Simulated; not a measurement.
A set of 12 reactions (hydrogenolysis), with CCSD(T)/CBS values in kJ/mol:

| reaction | ΔE |
| --- | --- |
| `F[Si]1(Cl)CCO1` + H₂ → `Cl[SiH]1CCO1` + H–F | 133.7 |
| `CO[Si](F)(C#N)OC` + H₂ → `CO[SiH](C#N)OC` + H–F | 142.6 |
| `[SiH3]C(Cl)[TeH]` + H₂ → `ClC[TeH]` + SiH₄ | -14.8 |
| `BB(C)Cl` + H₂ → `BBC` + HCl | 79.5 |
| `B[SiH2][CH2][GeH3]` + H₂ → `B[SiH2]C` + GeH₄ | -26.1 |
| `[SiH3][GeH2][SiH3]` + H₂ → `[SiH3][GeH3]` + SiH₄ | 3.4 |
| `N[Si]([SiH3])(Cl)O[SiH3]` + H₂ → `N[SiH]([SiH3])Cl` + `O[SiH3]` | 107.7 |
| `[SiH3][GeH2][SiH2][GeH2][SiH2][GeH3]` + H₂ → `[SiH3][GeH2][SiH2][GeH2][SiH3]` + GeH₄ | 8.0 |
| `C[SiH2][AlH][SnH3]` + H₂ → `[SiH3][AlH][SnH3]` + CH₄ | -31.3 |
| `[OH][GeH]([SiH3])[SH]` + H₂ → `[SiH3][GeH2][SH]` + H₂O | 12.4 |
| `C=C[CH2][Al]([Cl])[Cl]` + H₂ → `C=C[CH2][AlH][Cl]` + HCl | 144.5 |
| `O=C(O)C[SiH3]` + H₂ → `O=CC[SiH3]` + H₂O | 6.7 |

Computed with an electronic-structure code on PBE0-D4/def2-TZVP structures; ΔE is electronic, products minus reactants. CBS: MP2 limit from def2 TZ/QZ plus the TZ coupled-cluster correction, frozen cores. This one scheme is used for every species. Functionals use def2-TZVPP. Elements past krypton have def2 core potentials. For Ge, Sn, Te outer-core shells are correlated without core-valence functions, which leaves a few kJ/mol of doubt a bond. Scalar relativity is left out up to krypton. Each species was taken in one conformer, which may not be the lowest.

(1) Give the mean, mean absolute and largest difference (level minus CCSD(T)/CBS, kJ/mol) for: PBE-D4, r2SCAN-D4, PBE0-D4, ωB97M-V, B2PLYP, r2SCAN, PBE0, SCS-MP2/def2-TZVPP, CCSD/def2-TZVPP, CCSD(T)/def2-TZVPP, MP2/def2-QZVPP, SCS-MP2/def2-QZVPP, MP2/CBS(def2), CCSD/CBS(def2). (An estimate is asked.)

The largest T1 diagnostic in the set is 0.014, for `O=C(O)C[SiH3]` (customary mark 0.02).

CCSD(T)/CBS is a level of theory with its own doubt, and the functionals carry their triple-zeta basis error, so these figures describe this set and don't rank the functionals.

## Answers

(1) Computed: 
| level | mean | mean absolute | largest |
| --- | --- | --- | --- |
| PBE-D4 | 0.8 | 6.0 | 16.2 |
| r2SCAN-D4 | 4.2 | 5.5 | 20.2 |
| PBE0-D4 | -1.9 | 5.0 | 11.8 |
| ωB97M-V | -0.7 | 4.4 | 11.0 |
| B2PLYP | -4.4 | 7.0 | -13.3 |
| r2SCAN | 2.5 | 5.6 | 19.4 |
| PBE0 | -7.4 | 8.9 | -18.3 |
| SCS-MP2/def2-TZVPP | -1.2 | 3.4 | -8.7 |
| CCSD/def2-TZVPP | -6.0 | 6.0 | -12.4 |
| CCSD(T)/def2-TZVPP | -1.8 | 2.8 | -5.3 |
| MP2/def2-QZVPP | 5.2 | 5.2 | 8.0 |
| SCS-MP2/def2-QZVPP | -0.3 | 2.8 | -7.7 |
| MP2/CBS(def2) | 6.0 | 6.0 | 10.0 |
| CCSD/CBS(def2) | -4.2 | 4.2 | -7.1 |

Wall times of runs on species here (2 to 20 atoms): CCSD(T)/def2-QZVPP single point (7 runs), 0.15 to 33 s each on 2 threads; r2SCAN-D4/def2-TZVPP single point (32 runs), 0.2 to 30 s each on 2 to 6 threads, plus one NVIDIA H100 GPU for 5 of the runs; PBE0-D4/def2-TZVP relaxation (32 runs), 0.15 s to 2.5 min each on 2 to 6 threads, plus one NVIDIA H100 GPU for 5 of the runs; PBE0-D4/def2-TZVP vibrational analysis (20 runs), 0.15 s to 5 min each on 2 to 4 threads. They ran on various AMD EPYC, Arm Neoverse and Intel Xeon processors (where recorded). Some hosts and some GPUs were shared, so the times are rough. The program was a development build.
